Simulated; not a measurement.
Results of a calculation; reference values are marked as such.
The thorium ion Th61+, configuration [Ar] 3d10 4s1 (the NIST ground configuration).

Level of theory: scalar-relativistic Kohn-Sham, LB94 model potential, spin-polarised, spherical densities, finite nucleus; open shells are filled with parallel spins first (spin-orbit coupling, left out, can overturn this in heavy ions); Fermi nuclear charge, rms radius 5.7848 fm (a radial shooting solver on a logarithmic mesh with Libxc functionals).

Energy parts (hartree):
kinetic: 27561.9561
electron-nucleus: -54134.3886
Hartree: 3631.7145
(The LB94 potential has no energy functional, so no total or exchange-correlation energy is given.)

Orbitals (lengths in bohr, moments of r in powers of bohr; <r^-3> diverges for s and p1/2; r(90%) holds 90 % of the orbital's charge):
orbital  occ.  eigenvalue (hartree)  r(90%)       <r^4>  <r^-3>
1s up       1             -4191.229  0.0260   2.187e-07       -
1s down     1             -4191.127  0.0260   2.187e-07       -
2s up       1             -888.8508  0.0920  0.00002992       -
2s down     1             -888.8038  0.0920  0.00002992       -
2p up       3             -767.0435  0.0892  0.00002651   43790
2p down     3             -767.0096  0.0892  0.00002651   43790
3s up       1             -318.2808   0.219   0.0009825       -
3s down     1             -318.2915   0.220   0.0009851       -
3p up       3             -283.8887   0.227    0.001116   11010
3p down     3             -283.9186   0.227    0.001119   10990
3d up       5             -254.3275   0.212   0.0008211    1260
3d down     5             -254.3404   0.212   0.0008240    1259
4s up       1             -159.8868   0.414     0.01293       -
4s down     0             -160.1710   0.414     0.01288       -

The highest occupied level is 4s up at -4350.7 eV. The configuration is held as typed, so some empty levels lie below it. The electron density at the nucleus is 5.718e+06 e/bohr^3 (large components only). For comparison, the ionisation energy in NIST's Atomic Spectra Database is 4313 eV (semi-empirical). In exact Kohn-Sham theory the highest level is minus the ionisation energy, but local and semilocal functionals leave it too shallow, through self-interaction and a potential that decays too fast; potentials with the right tail come closer. Spin moment in Bohr magnetons: 1.

Timing: the run behind this needed 0.15 s of wall time on one thread (processor not recorded).
